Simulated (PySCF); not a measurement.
## Two-component Hartree-Fock for Rf⁷⁰⁺ (rutherfordium, charge +70)

Start: [Ar] 3d10 4s2 4p4; 4p1/2 filled at m_j = -1/2, +1/2; 4p3/2 filled at m_j = +1/2, +3/2. Calculated with PySCF 2.14 in an even-tempered Gaussian basis (15 s from 14 bohr⁻², ratio 2.8; 14 p from 19 bohr⁻², ratio 2.8; 9 d from 33 bohr⁻², ratio 2.8; 4 f from 78 bohr⁻², ratio 3): generalised Hartree-Fock with the X2C-1e Hamiltonian and a Gaussian nucleus; spin-orbit coupling (SO) screened by Boettger's factors.

```tsv
spinor shell	electrons	ε, screened SO (eV)	weight of nominal j (screened SO)	rms radius, screened SO (bohr)
1s1/2	2	-162437.1	1.000	0.0125
2s1/2	2	-35796.5	1.000	0.0507
2p1/2	2	-34819.0	1.000	0.0419
2p3/2	4	-27618.4	1.000	0.0531
3s1/2	2	-12666.3	1.000	0.129
3p1/2	2	-12235.9	1.000	0.121
3p3/2	4	-10436.7	1.000	0.142
3d3/2	4	-9811.0	1.000	0.122
3d5/2	6	-9470.9	1.000	0.127
4s1/2	2	-6070.8	1.000	0.269
4p1/2	2	-5898.3	1.000	0.259
4p3/2	2	-5296.2	1.000	0.282
```

```
   quantity   screened SO
E (hartree)  -34170.14330
        M_J             2
       ⟨J²⟩         6.001
       ⟨L²⟩         3.582
       ⟨S²⟩         1.628
```

Each row is a mean over spinors that exchange with the open shell spreads, by up to 26.791 eV (4s1/2).

Breit and QED terms are absent; they matter most for the inner s and p1/2 levels.

Densities and radii are taken from the X2C orbitals without a picture-change correction, which distorts them close to the nucleus.

Run time: the PySCF run behind this took 19 s (wall time) on one thread of Arm Neoverse V1. The host was shared, so the time is rough. Work shared with other runs, such as the integrals, isn't counted.
